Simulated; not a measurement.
Input (HF/3-21G): The .json file is the Basis Set Exchange's 3-21G.

Input:
```yaml
crystal:
  periodic: [false, false, false]
  atoms:
    - {symbol: F, position_ang: [0.00000000, 0.00000000, 1.62404931]}
    - {symbol: F, position_ang: [0.00000000, 0.00000000, 0.00000000]}
    - {symbol: F, position_ang: [-0.00000000, -0.00000000, -1.62404931]}
basis:
  gaussian:
    orbitals: 3-21G.json
hamiltonian:
  xc: {name: HF}
total_charge: -1
phonons: {temperatures: {t_min: 298.15, t_max: 298.15, t_step: 100}}
```

Output:

```
Functional definition: HF
integrals: 0.00 GiB planned
281 factors; integrals over basis functions are off by at most 2.5e-5 eV
mean field: 0.05 GiB planned
mean field evaluation 1: about -8066.3317 eV, gradient 2.9e1 eV
mean field evaluation 2: about -8066.3341 eV, gradient 2.9e1 eV
mean field evaluation 4: about -8067.3642 eV, gradient 2.8e0 eV
mean field evaluation 8: about -8067.3749 eV, gradient 2.6e-3 eV
mean field -8067.37494141 eV, -296.4705608335 hartree, gradient 1.2e-5 eV, S^2 0.000000; 0 other end points of the search recorded, 0 dependent functions left out
the calculation of the forces begins
reference -8067.37494141 eV, -296.4705608335 hartree; 14, 14 occupied and 13, 13 virtual orbitals, 281 factors
these checks for a lower state are left out or cut short: stability, starts, cluster_reference, orbital_swaps, neighbouring_geometries, increment
integrals: 0.00 GiB planned
281 factors; integrals over basis functions are off by at most 2.5e-5 eV
mean field: 0.05 GiB planned
mean field evaluation 16: about -8067.3749 eV, gradient 2.8e-6 eV
mean field -8067.37493576 eV, -296.4705606259 hartree, gradient 2.4e-6 eV, S^2 0.000000; 0 other end points of the search recorded, 0 dependent functions left out
the calculation of the forces begins
reference -8067.37493576 eV, -296.4705606259 hartree; 14, 14 occupied and 13, 13 virtual orbitals, 281 factors
these checks for a lower state are left out or cut short: stability, starts, cluster_reference, orbital_swaps, neighbouring_geometries, increment
integrals: 0.00 GiB planned
281 factors; integrals over basis functions are off by at most 2.5e-5 eV
mean field: 0.05 GiB planned
mean field -8067.37493576 eV, -296.4705606259 hartree, gradient 2.4e-6 eV, S^2 0.000000; 0 other end points of the search recorded, 0 dependent functions left out
the calculation of the forces begins
reference -8067.37493576 eV, -296.4705606259 hartree; 14, 14 occupied and 13, 13 virtual orbitals, 281 factors
these checks for a lower state are left out or cut short: stability, starts, cluster_reference, orbital_swaps, neighbouring_geometries, increment
integrals: 0.00 GiB planned
281 factors; integrals over basis functions are off by at most 2.5e-5 eV
mean field: 0.05 GiB planned
mean field -8067.37493576 eV, -296.4705606259 hartree, gradient 2.4e-6 eV, S^2 0.000000; 0 other end points of the search recorded, 0 dependent functions left out
the calculation of the forces begins
reference -8067.37493576 eV, -296.4705606259 hartree; 14, 14 occupied and 13, 13 virtual orbitals, 281 factors
these checks for a lower state are left out or cut short: stability, starts, cluster_reference, orbital_swaps, neighbouring_geometries, increment
integrals: 0.00 GiB planned
281 factors; integrals over basis functions are off by at most 2.5e-5 eV
mean field: 0.05 GiB planned
mean field evaluation 32: about -8067.3749 eV, gradient 1.1e-2 eV
mean field -8067.37493576 eV, -296.4705606259 hartree, gradient 2.4e-6 eV, S^2 0.000000; 0 other end points of the search recorded, 0 dependent functions left out
the calculation of the forces begins
reference -8067.37493576 eV, -296.4705606259 hartree; 14, 14 occupied and 13, 13 virtual orbitals, 281 factors
these checks for a lower state are left out or cut short: stability, starts, cluster_reference, orbital_swaps, neighbouring_geometries, increment
integrals: 0.00 GiB planned
281 factors; integrals over basis functions are off by at most 2.5e-5 eV
mean field: 0.05 GiB planned
mean field -8067.37488101 eV, -296.4705586140 hartree, gradient 2.4e-6 eV, S^2 0.000000; 0 other end points of the search recorded, 0 dependent functions left out
the calculation of the forces begins
reference -8067.37488101 eV, -296.4705586140 hartree; 14, 14 occupied and 13, 13 virtual orbitals, 281 factors
these checks for a lower state are left out or cut short: stability, starts, cluster_reference, orbital_swaps, neighbouring_geometries, increment
integrals: 0.00 GiB planned
281 factors; integrals over basis functions are off by at most 2.5e-5 eV
mean field: 0.05 GiB planned
mean field -8067.37488097 eV, -296.4705586127 hartree, gradient 2.8e-6 eV, S^2 0.000000; 0 other end points of the search recorded, 0 dependent functions left out
the calculation of the forces begins
reference -8067.37488097 eV, -296.4705586127 hartree; 14, 14 occupied and 13, 13 virtual orbitals, 281 factors
these checks for a lower state are left out or cut short: stability, starts, cluster_reference, orbital_swaps, neighbouring_geometries, increment
integrals: 0.00 GiB planned
281 factors; integrals over basis functions are off by at most 2.5e-5 eV
mean field: 0.05 GiB planned
mean field -8067.37491880 eV, -296.4705600030 hartree, gradient 3.0e-6 eV, S^2 0.000000; 0 other end points of the search recorded, 0 dependent functions left out
the calculation of the forces begins
reference -8067.37491880 eV, -296.4705600030 hartree; 14, 14 occupied and 13, 13 virtual orbitals, 281 factors
these checks for a lower state are left out or cut short: stability, starts, cluster_reference, orbital_swaps, neighbouring_geometries, increment
integrals: 0.00 GiB planned
281 factors; integrals over basis functions are off by at most 2.5e-5 eV
mean field: 0.05 GiB planned
mean field -8067.37491880 eV, -296.4705600030 hartree, gradient 3.0e-6 eV, S^2 0.000000; 0 other end points of the search recorded, 0 dependent functions left out
the calculation of the forces begins
reference -8067.37491880 eV, -296.4705600030 hartree; 14, 14 occupied and 13, 13 virtual orbitals, 281 factors
these checks for a lower state are left out or cut short: stability, starts, cluster_reference, orbital_swaps, neighbouring_geometries, increment
integrals: 0.00 GiB planned
281 factors; integrals over basis functions are off by at most 2.5e-5 eV
mean field: 0.05 GiB planned
mean field evaluation 64: about -8067.3749 eV, gradient 3.0e-6 eV
mean field -8067.37491880 eV, -296.4705600030 hartree, gradient 3.0e-6 eV, S^2 0.000000; 0 other end points of the search recorded, 0 dependent functions left out
the calculation of the forces begins
reference -8067.37491880 eV, -296.4705600030 hartree; 14, 14 occupied and 13, 13 virtual orbitals, 281 factors
these checks for a lower state are left out or cut short: stability, starts, cluster_reference, orbital_swaps, neighbouring_geometries, increment
integrals: 0.00 GiB planned
281 factors; integrals over basis functions are off by at most 2.5e-5 eV
mean field: 0.05 GiB planned
mean field -8067.37491880 eV, -296.4705600030 hartree, gradient 3.0e-6 eV, S^2 0.000000; 0 other end points of the search recorded, 0 dependent functions left out
the calculation of the forces begins
reference -8067.37491880 eV, -296.4705600030 hartree; 14, 14 occupied and 13, 13 virtual orbitals, 281 factors
these checks for a lower state are left out or cut short: stability, starts, cluster_reference, orbital_swaps, neighbouring_geometries, increment
integrals: 0.00 GiB planned
281 factors; integrals over basis functions are off by at most 2.5e-5 eV
mean field: 0.05 GiB planned
mean field -8067.37489296 eV, -296.4705590530 hartree, gradient 1.8e-6 eV, S^2 0.000000; 0 other end points of the search recorded, 0 dependent functions left out
the calculation of the forces begins
reference -8067.37489296 eV, -296.4705590530 hartree; 14, 14 occupied and 13, 13 virtual orbitals, 281 factors
these checks for a lower state are left out or cut short: stability, starts, cluster_reference, orbital_swaps, neighbouring_geometries, increment
integrals: 0.00 GiB planned
281 factors; integrals over basis functions are off by at most 2.5e-5 eV
mean field: 0.05 GiB planned
mean field -8067.37489296 eV, -296.4705590530 hartree, gradient 1.8e-6 eV, S^2 0.000000; 0 other end points of the search recorded, 0 dependent functions left out
the calculation of the forces begins
reference -8067.37489296 eV, -296.4705590530 hartree; 14, 14 occupied and 13, 13 virtual orbitals, 281 factors
Total energy: -8067.37494141 eV, -296.4705608335 hartree
Atom 0 at     0.000000     0.000000     1.624049 Å, force    -0.000000    -0.000000    -0.000117 eV/Å
Atom 1 at     0.000000     0.000000     0.000000 Å, force    -0.000000    -0.000000     0.000000 eV/Å
Atom 2 at    -0.000000    -0.000000    -1.624049 Å, force     0.000000     0.000000     0.000117 eV/Å
Dipole moment:    -0.000000    -0.000000    -0.000000 e Å
Vibrations: 394.06 394.06 576.96 665.18 cm⁻¹, zero-point energy 0.125860 eV
```

The blocks after the first are displaced geometries, from whose forces the wavenumbers follow.

The dipole moment of an ion depends on the origin.
